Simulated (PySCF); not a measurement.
A PySCF script (with the pyscf-properties extension) for the NMR shieldings of SMILES C1(CC=C)=C[C@@H](C)[SiH2]C1, C8H14Si, on a GFN2-xTB geometry:

```python
import basis_set_exchange as bse
import numpy as np
from pyscf import gto, dft
from pyscf.prop import nmr

atoms = """
C     3.535261   -0.481062    0.932737
C     2.539435   -0.665634    0.086871
C     1.838521    0.432123   -0.655257
C     0.382484    0.473115   -0.277939
C    -0.610997    0.133231   -1.085305
C    -2.029873    0.182905   -0.591595
C    -2.692605   -1.189283   -0.719310
Si   -1.859534    0.817099    1.207307
C     0.041412    0.909917    1.121869
H     3.930886    0.500968    1.137964
H     4.004329   -1.300480    1.451110
H     2.156507   -1.660857   -0.101844
H     1.929352    0.252704   -1.730372
H     2.309456    1.390501   -0.420137
H    -0.439988   -0.196837   -2.101458
H    -2.594777    0.880858   -1.219655
H    -2.678226   -1.530974   -1.753985
H    -2.167531   -1.923402   -0.111960
H    -3.727338   -1.146820   -0.386032
H    -2.346460   -0.146360    2.198178
H    -2.498073    2.121180    1.411563
H     0.543509    0.259773    1.840973
H     0.429498    1.914322    1.300739
"""
names = dict.fromkeys(["C", "Si", "H"], "pcSseg-1")
basis = {el: gto.basis.parse(bse.get_basis(n, elements=[el], fmt="nwchem")) for el, n in names.items()}
mol = gto.M(atom=atoms, basis=basis, charge=0, verbose=0)
mf = dft.RKS(mol, xc="PBE0")
mf.grids.level = 2
mf.grids.alignment = dft.numint.BLKSIZE   # the property module wants whole blocks of grid points
mf.conv_tol = 1e-9
mf.kernel()

calc = nmr.RKS(mf)   # GIAO
C = mf.mo_coeff
Co = C[:, mf.mo_occ > 0]
resp = mf.gen_response(singlet=True, hermi=2)
def vind(x):   # induced exchange potential for any number of trial vectors
    d = np.einsum("pi,xij,qj->xpq", C, 2 * x.reshape(-1, C.shape[1], Co.shape[1]), Co, optimize=True)
    return np.einsum("xpq,pi,qj->xij", resp(d - d.transpose(0, 2, 1)), C, Co, optimize=True).ravel()
mo1, _ = nmr.rhf.solve_mo1(calc, with_cphf=vind)
sigma = calc.kernel(mo1)
for i, s in enumerate(sigma):   # ppm
    w = np.linalg.eigvalsh((s + s.T) / 2)
    print("%2d %-2s iso %8.1f  s11 %8.1f  s22 %8.1f  s33 %8.1f" % (i, mol.atom_pure_symbol(i), w.mean(), *w))
```

Question: Give the expected output.

Answer: 
```
 0 C  iso     64.0  s11    -48.9  s22     84.0  s33    156.8
 1 C  iso     39.0  s11    -80.9  s22     47.0  s33    151.0
 2 C  iso    139.4  s11    122.2  s22    142.8  s33    153.2
 3 C  iso     39.0  s11    -70.1  s22     55.5  s33    131.6
 4 C  iso     45.0  s11    -50.7  s22     69.3  s33    116.3
 5 C  iso    158.3  s11    140.9  s22    153.3  s33    180.7
 6 C  iso    165.1  s11    154.1  s22    158.0  s33    183.3
 7 Si iso    373.2  s11    322.5  s22    371.4  s33    425.8
 8 C  iso    168.6  s11    146.6  s22    163.8  s33    195.5
 9 H  iso     26.3  s11     22.5  s22     25.9  s33     30.4
10 H  iso     26.4  s11     23.2  s22     25.5  s33     30.5
11 H  iso     25.8  s11     22.7  s22     25.5  s33     29.2
12 H  iso     28.4  s11     24.4  s22     28.3  s33     32.5
13 H  iso     29.1  s11     26.3  s22     28.0  s33     32.9
14 H  iso     25.9  s11     23.7  s22     25.7  s33     28.5
15 H  iso     29.4  s11     25.6  s22     27.3  s33     35.5
16 H  iso     30.3  s11     25.7  s22     27.9  s33     37.1
17 H  iso     30.8  s11     26.9  s22     29.9  s33     35.7
18 H  iso     30.4  s11     25.6  s22     28.0  s33     37.6
19 H  iso     27.7  s11     24.5  s22     25.8  s33     32.7
20 H  iso     27.3  s11     23.9  s22     24.9  s33     33.0
21 H  iso     29.7  s11     24.4  s22     29.5  s33     35.1
22 H  iso     30.4  s11     25.3  s22     28.9  s33     37.0
```

These numbers come from an equivalent density-fitted implementation of the same equations, which agrees with the script to about 0.01 ppm for H and up to a few tenths of a ppm for heavy atoms, so last digits may differ.

Question: Turn these shieldings into chemical shifts. Referencing at the same level of theory: TMS for ¹³C (186.93 ppm), ²⁹Si (349.16 ppm), ¹H (31.72 ppm).

Answer: Averaging equivalent atoms: C 3: 147.9; C 1: 147.9; C 4: 142.0; C 0: 122.9; C 2: 47.5; C 5: 28.6; C 6: 21.8; C 8: 18.3; Si 7: -24.1; H 11: 5.91; H 14: 5.77; H 9: 5.45; H 10: 5.34; H 20: 4.45; H 19: 4.04; H 12: 3.29; H 13: 2.63; H 15: 2.28; H 21: 2.05; H 22: 1.31; H 16/17/18: 1.21 ppm. 

Size and cost of the density-fitted run: 230 basis functions, 110 s wall time on 1 thread of an Arm Neoverse N1, shared host; peak memory 1.1 GiB.
